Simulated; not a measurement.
Nudged elastic band run: F₂H₈N₂OSiZr

The input (input.yaml):

```yaml
crystal:
  periodic: [false, false, false]
  atoms:
    - { symbol: Zr, position_ang: [-0.072638, -0.426034, -0.067517] }
    - { symbol: F, position_ang: [0.228898, -0.897323, 1.806365] }
    - { symbol: "N", position_ang: [1.699057, 0.504789, -0.494006] }
    - { symbol: H, position_ang: [2.568947, 0.371234, -0.006037] }
    - { symbol: H, position_ang: [1.829897, 1.23504, -1.17362] }
    - { symbol: F, position_ang: [-1.3201, 0.946606, -0.695703] }
    - { symbol: "N", position_ang: [-0.098214, -2.088129, -1.266814] }
    - { symbol: H, position_ang: [-0.827224, -2.779949, -1.290065] }
    - { symbol: H, position_ang: [0.612335, -2.350984, -1.926169] }
    - { symbol: O, position_ang: [-2.224835, -1.060933, 0.81372] }
    - { symbol: Si, position_ang: [-3.744405, -0.38811, 0.454121] }
    - { symbol: H, position_ang: [-4.738729, -1.242002, 1.139757] }
    - { symbol: H, position_ang: [-3.832029, 0.982935, 0.978977] }
    - { symbol: H, position_ang: [-3.916141, -0.455907, -1.00085] }
    - { symbol: H, position_ang: [-2.077718, -1.444036, 1.670041] }
basis:
  gaussian: { orbitals: def2-SVP }
hamiltonian:
  xc: hf
neb:
  order_check: false
  images: 5
  f_tol: 0.05
  max_iterations: 60
  final_atoms:
    - { symbol: Zr, position_ang: [-0.31717334, -0.25726687, -0.71503036] }
    - { symbol: F, position_ang: [-0.64441998, 1.78203648, 0.77598484] }
    - { symbol: "N", position_ang: [1.34596719, -0.42579014, 0.46660291] }
    - { symbol: H, position_ang: [2.06005647, -1.12799726, 0.38508555] }
    - { symbol: H, position_ang: [1.62020263, 0.2303893, 1.17749376] }
    - { symbol: F, position_ang: [-0.26707189, 1.0603698, -2.12236118] }
    - { symbol: "N", position_ang: [-0.33863915, -2.00190549, -1.76807331] }
    - { symbol: H, position_ang: [-0.36061633, -2.93550407, -1.39409118] }
    - { symbol: H, position_ang: [-0.33981531, -2.06478265, -2.77255158] }
    - { symbol: O, position_ang: [-2.04032272, -0.25097927, 0.35892419] }
    - { symbol: Si, position_ang: [-3.46674227, -0.95347518, 0.78619356] }
    - { symbol: H, position_ang: [-3.27113463, -2.39364485, 1.07575481] }
    - { symbol: H, position_ang: [-3.9967647, -0.29129855, 2.00195071] }
    - { symbol: H, position_ang: [-4.46356252, -0.81757938, -0.30041006] }
    - { symbol: H, position_ang: [-1.43286244, 1.35462514, 0.98672733] }
  initial_path:
    images:
      - { positions_ang: [[-0.072638, -0.426034, -0.067517], [0.228898, -0.897323, 1.806365], [1.699057, 0.504789, -0.494006], [2.568947, 0.371234, -0.006037], [1.829897, 1.23504, -1.17362], [-1.3201, 0.946606, -0.695703], [-0.098214, -2.088129, -1.266814], [-0.827224, -2.779949, -1.290065], [0.612335, -2.350984, -1.926169], [-2.224835, -1.060933, 0.81372], [-3.744405, -0.38811, 0.454121], [-4.738729, -1.242002, 1.139757], [-3.832029, 0.982935, 0.978977], [-3.916141, -0.455907, -1.00085], [-2.077718, -1.444036, 1.670041]] }
      - { positions_ang: [[-0.05275252, -0.28109281, -0.01951215], [0.1467336, -0.68794882, 2.00086005], [1.82337818, 0.38290606, -0.544296], [2.57585348, 0.00069716, -0.3145358], [2.07141644, 1.18375426, -1.01716359], [-1.20596114, 1.1884801, -0.5936618], [-0.40370316, -1.96368731, -1.13581466], [-1.06417709, -2.65936489, -0.95274911], [0.08420125, -2.18018811, -1.92601826], [-2.23758006, -0.74938605, 0.81196513], [-3.65707894, -0.58357293, 0.31059204], [-4.14359686, -1.57522778, 0.6023889], [-4.07921484, 0.24338309, 0.97191213], [-3.93798915, -0.36531876, -1.03322358], [-1.8324282, -1.04623622, 1.78145669]] }
      - { positions_ang: [[-0.03286704, -0.13615161, 0.02849271], [0.06456921, -0.47857464, 2.19535511], [1.94769935, 0.26102312, -0.594586], [2.58275996, -0.36983968, -0.62303461], [2.31293589, 1.13246853, -0.86070717], [-1.09182227, 1.43035419, -0.49162061], [-0.70919231, -1.83924563, -1.00481532], [-1.30113017, -2.53878077, -0.61543322], [-0.4439325, -2.00939221, -1.92586752], [-2.25032511, -0.4378391, 0.81021026], [-3.56975288, -0.77903585, 0.16706308], [-3.54846473, -1.90845356, 0.06502081], [-4.32640069, -0.49616883, 0.96484727], [-3.9598373, -0.27473053, -1.06559715], [-1.5871384, -0.64843643, 1.89287238]] }
      - { positions_ang: [[-0.01298156, 0.00878958, 0.07649756], [-0.01759519, -0.26920046, 2.38985016], [2.07202053, 0.13914018, -0.644876], [2.58966643, -0.74037652, -0.93153341], [2.55445533, 1.08118279, -0.70425076], [-0.97768341, 1.67222829, -0.38957941], [-1.01468147, -1.71480394, -0.87381599], [-1.53808326, -2.41819666, -0.27811733], [-0.97206625, -1.83859632, -1.92571678], [-2.26307017, -0.12629215, 0.80845539], [-3.48242683, -0.97449878, 0.02353412], [-2.95333259, -2.24167934, -0.47234729], [-4.57358653, -1.23572074, 0.9577824], [-3.98168545, -0.18414229, -1.09797073], [-1.3418486, -0.25063665, 2.00428807]] }
      - { positions_ang: [[-0.11437882, -0.0798959, -0.18734508], [-0.22653679, 0.41454518, 1.85189505], [1.83000275, -0.04916993, -0.27438303], [2.41312978, -0.86958343, -0.49266042], [2.24303777, 0.79758496, -0.07700259], [-0.7408129, 1.46827546, -0.96717333], [-0.78933403, -1.81050446, -1.17190176], [-1.14559429, -2.59063247, -0.65010861], [-0.76131594, -1.91399176, -2.20799505], [-2.18882102, -0.16785452, 0.65861166], [-3.47719864, -0.96749091, 0.27775393], [-3.0592666, -2.29233451, 0.04368675], [-4.38131259, -0.92091334, 1.3058385], [-4.14231114, -0.39528799, -0.83211717], [-1.37218655, 0.28445061, 1.66510116]] }
      - { positions_ang: [[-0.21577608, -0.16858138, -0.45118772], [-0.43547838, 1.09829083, 1.31393995], [1.58798497, -0.23748004, 0.09610994], [2.23659313, -0.99879034, -0.05378743], [1.9316202, 0.51398713, 0.55024558], [-0.5039424, 1.26432263, -1.54476726], [-0.56398659, -1.90620497, -1.46998753], [-0.75310531, -2.76306827, -1.02209989], [-0.55056562, -1.98938721, -2.49027332], [-2.11457187, -0.20941689, 0.50876792], [-3.47197045, -0.96048305, 0.53197375], [-3.16520062, -2.34298968, 0.55972078], [-4.18903864, -0.60610594, 1.65389461], [-4.30293683, -0.60643368, -0.56626361], [-1.4025245, 0.81953788, 1.32591424]] }
      - { positions_ang: [[-0.31717334, -0.25726687, -0.71503036], [-0.64441998, 1.78203648, 0.77598484], [1.34596719, -0.42579014, 0.46660291], [2.06005647, -1.12799726, 0.38508555], [1.62020263, 0.2303893, 1.17749376], [-0.26707189, 1.0603698, -2.12236118], [-0.33863915, -2.00190549, -1.76807331], [-0.36061633, -2.93550407, -1.39409118], [-0.33981531, -2.06478265, -2.77255158], [-2.04032272, -0.25097927, 0.35892419], [-3.46674227, -0.95347518, 0.78619356], [-3.27113463, -2.39364485, 1.07575481], [-3.9967647, -0.29129855, 2.00195071], [-4.46356252, -0.81757938, -0.30041006], [-1.43286244, 1.35462514, 0.98672733]] }
```

Launched with:

```bash
$ dft run input.yaml --threads 4 --pin off --max-ram 5120MiB --backend cpu --events-out ev --progress --plain --runs-dir out
```

Output, in part (warnings, iteration lines, the closing report on the highest movable image, with atoms numbered from 0):

```
NEB end point (image 0): max|allowed force component| = 2.896e-2 eV/Å (the criterion of neb.relax_end_points is 1.000e-2)
NEB end point (image 6): max|allowed force component| = 6.463e-3 eV/Å (the criterion of neb.relax_end_points is 1.000e-2)
NEB iter   1: max|band force component| = 1.454e1 eV/Å  barrier→ = 8.0215 eV  barrier← = 7.4171 eV  Δτ_max = 0.2000 Å  (274 SCF iters)
NEB iter   2: max|band force component| = 5.531e0 eV/Å  barrier→ = 3.4572 eV  barrier← = 2.8529 eV  Δτ_max = 0.2000 Å  (190 SCF iters)
NEB iter   3: max|band force component| = 6.755e0 eV/Å  barrier→ = 1.5182 eV  barrier← = 0.9139 eV  Δτ_max = 0.1025 Å  (188 SCF iters)
NEB iter   4: max|band force component| = 2.625e0 eV/Å  barrier→ = 1.1977 eV  barrier← = 0.5934 eV  Δτ_max = 0.1988 Å  (187 SCF iters)
NEB iter   5: max|band force component| = 2.083e0 eV/Å  barrier→ = 1.0511 eV  barrier← = 0.4468 eV  Δτ_max = 0.2000 Å  (191 SCF iters)
NEB iter   6: max|band force component| = 1.314e0 eV/Å  barrier→ = 0.8858 eV  barrier← = 0.2815 eV  Δτ_max = 0.2000 Å  (191 SCF iters)
NEB iter   7: max|band force component| = 2.226e0 eV/Å  barrier→ = 0.7142 eV  barrier← = 0.1099 eV  Δτ_max = 0.1005 Å  (189 SCF iters)
NEB iter   8: max|band force component| = 8.243e-1 eV/Å  barrier→ = 0.7106 eV  barrier← = 0.1063 eV  Δτ_max = 0.1981 Å  (189 SCF iters)
NEB iter   9: max|band force component| = 1.026e0 eV/Å  barrier→ = 0.7674 eV  barrier← = 0.1631 eV  Δτ_max = 0.1020 Å  (190 SCF iters)
NEB iter  10: max|band force component| = 2.443e-1 eV/Å  barrier→ = 0.7061 eV  barrier← = 0.1018 eV  CI = image 5  Δτ_max = 0.1618 Å  (193 SCF iters)
NEB iter  11: max|band force component| = 3.350e-1 eV/Å  barrier→ = 0.7067 eV  barrier← = 0.1023 eV  CI = image 5  Δτ_max = 0.0802 Å  (197 SCF iters)
NEB iter  12: max|band force component| = 6.249e-1 eV/Å  barrier→ = 0.7237 eV  barrier← = 0.1194 eV  CI = image 5  Δτ_max = 0.0398 Å  (194 SCF iters)
NEB iter  13: max|band force component| = 5.200e-1 eV/Å  barrier→ = 0.7383 eV  barrier← = 0.1340 eV  CI = image 5  Δτ_max = 0.0799 Å  (195 SCF iters)
NEB iter  14: max|band force component| = 6.748e-1 eV/Å  barrier→ = 0.7783 eV  barrier← = 0.1740 eV  CI = image 5  Δτ_max = 0.1594 Å  (193 SCF iters)
NEB iter  15: max|band force component| = 5.586e-1 eV/Å  barrier→ = 0.8476 eV  barrier← = 0.2433 eV  CI = image 5  Δτ_max = 0.1597 Å  (194 SCF iters)
NEB iter  16: max|band force component| = 1.085e0 eV/Å  barrier→ = 0.9135 eV  barrier← = 0.3091 eV  CI = image 5  Δτ_max = 0.0797 Å  (191 SCF iters)
NEB iter  17: max|band force component| = 3.039e-1 eV/Å  barrier→ = 0.9167 eV  barrier← = 0.3124 eV  CI = image 5  Δτ_max = 0.0621 Å  (195 SCF iters)
NEB iter  18: max|band force component| = 1.722e-1 eV/Å  barrier→ = 0.9020 eV  barrier← = 0.2977 eV  CI = image 5  Δτ_max = 0.0944 Å  (195 SCF iters)
NEB iter  19: max|band force component| = 1.415e-1 eV/Å  barrier→ = 0.8845 eV  barrier← = 0.2802 eV  CI = image 5  Δτ_max = 0.1459 Å  (196 SCF iters)
NEB iter  20: max|band force component| = 1.476e-1 eV/Å  barrier→ = 0.8710 eV  barrier← = 0.2667 eV  CI = image 5  Δτ_max = 0.0736 Å  (193 SCF iters)
NEB iter  21: max|band force component| = 1.484e-1 eV/Å  barrier→ = 0.8656 eV  barrier← = 0.2613 eV  CI = image 5  Δτ_max = 0.0735 Å  (196 SCF iters)
NEB iter  22: max|band force component| = 1.555e-1 eV/Å  barrier→ = 0.8626 eV  barrier← = 0.2583 eV  CI = image 5  Δτ_max = 0.0368 Å  (195 SCF iters)
NEB iter  23: max|band force component| = 1.229e-1 eV/Å  barrier→ = 0.8604 eV  barrier← = 0.2561 eV  CI = image 5  Δτ_max = 0.0368 Å  (197 SCF iters)
NEB iter  24: max|band force component| = 6.926e-2 eV/Å  barrier→ = 0.8592 eV  barrier← = 0.2549 eV  CI = image 5  Δτ_max = 0.0368 Å  (198 SCF iters)
NEB iter  25: max|band force component| = 5.805e-2 eV/Å  barrier→ = 0.8586 eV  barrier← = 0.2543 eV  CI = image 5  Δτ_max = 0.0367 Å  (199 SCF iters)
NEB iter  26: max|band force component| = 7.233e-2 eV/Å  barrier→ = 0.8582 eV  barrier← = 0.2539 eV  CI = image 5  Δτ_max = 0.0184 Å  (197 SCF iters)
NEB iter  27: max|band force component| = 5.466e-2 eV/Å  barrier→ = 0.8580 eV  barrier← = 0.2537 eV  CI = image 5  Δτ_max = 0.0184 Å  (199 SCF iters)
NEB iter  28: max|band force component| = 3.928e-2 eV/Å  barrier→ = 0.8579 eV  barrier← = 0.2535 eV  CI = image 5  Δτ_max = 0.0184 Å  (462 SCF iters)
NEB iter  29: max|band force component| = 4.142e-2 eV/Å  barrier→ = 0.8578 eV  barrier← = 0.2535 eV  CI = image 5  Δτ_max = 0.0000 Å  (106 SCF iters)
Total energy: -19663.91436320 eV, -722.6355241678 hartree
Atom 0 at    -0.227821    -0.018617    -0.645700 Å, force    -0.010803    -0.004250     0.004721 eV/Å
Atom 1 at    -0.743050     1.539277     0.892397 Å, force     0.010930     0.012640    -0.007291 eV/Å
Atom 2 at     1.469526    -0.449100     0.394302 Å, force     0.000747     0.007576    -0.012822 eV/Å
Atom 3 at     2.129176    -1.179548     0.193376 Å, force     0.001398    -0.002923     0.006162 eV/Å
Atom 4 at     1.822255     0.112729     1.150787 Å, force     0.001425    -0.004476     0.003845 eV/Å
Atom 5 at    -0.081895     1.286312    -2.051801 Å, force     0.003145     0.000506    -0.000437 eV/Å
Atom 6 at    -0.492611    -1.697062    -1.778571 Å, force     0.015091     0.008344     0.009319 eV/Å
Atom 7 at    -0.595915    -2.647621    -1.466664 Å, force    -0.005584    -0.002128    -0.007279 eV/Å
Atom 8 at    -0.560516    -1.686929    -2.782988 Å, force    -0.004872    -0.005426    -0.001952 eV/Å
Atom 9 at    -2.046004    -0.204655     0.508816 Å, force    -0.009741     0.003437     0.014887 eV/Å
Atom 10 at    -3.442264    -1.052367     0.821460 Å, force     0.009897     0.001424    -0.006768 eV/Å
Atom 11 at    -3.117094    -2.486880     0.966744 Å, force     0.000383    -0.001216    -0.001567 eV/Å
Atom 12 at    -4.037306    -0.544408     2.075101 Å, force     0.000277    -0.001207     0.001016 eV/Å
Atom 13 at    -4.398741    -0.876629    -0.290752 Å, force    -0.001857     0.001603     0.000351 eV/Å
Atom 14 at    -1.590640     0.812696     0.955693 Å, force    -0.010437    -0.013903    -0.002184 eV/Å
Dipole moment:    -0.153269    -0.696489     0.194243 e Å
```

It converged. The band force fell under the threshold earlier too, but the program's further tests of the path sent the band on. A vibrational analysis at the climbing image gives one clearly imaginary mode, 1073i cm⁻¹: a first-order saddle point. The orbitals stay closed-shell, which can raise the energy where a bond breaks towards radicals; this wasn't checked here.

Final band (atoms are numbered from 1 in the order of the input):

| image | path coordinate (Å) | energy (eV) | O10–H15 (Å) | F2–H15 (Å) |
| --- | --- | --- | --- | --- |
| 0 | 0.00 | 0.00 | 0.95 | 2.37 |
| 1 | 1.97 | 0.05 | 0.95 | 2.24 |
| 2 | 3.93 | 0.13 | 0.95 | 2.21 |
| 3 | 5.90 | 0.21 | 0.95 | 2.25 |
| 4 | 7.87 | 0.23 | 0.95 | 2.15 |
| 5 | 9.86 | 0.86 | 1.20 | 1.12 |
| 6 | 10.71 | 0.60 | 1.83 | 0.92 |

Time of the run: 6.5 min on 4 threads of Arm Neoverse V1 (shared host), peak memory 0.5 GiB.
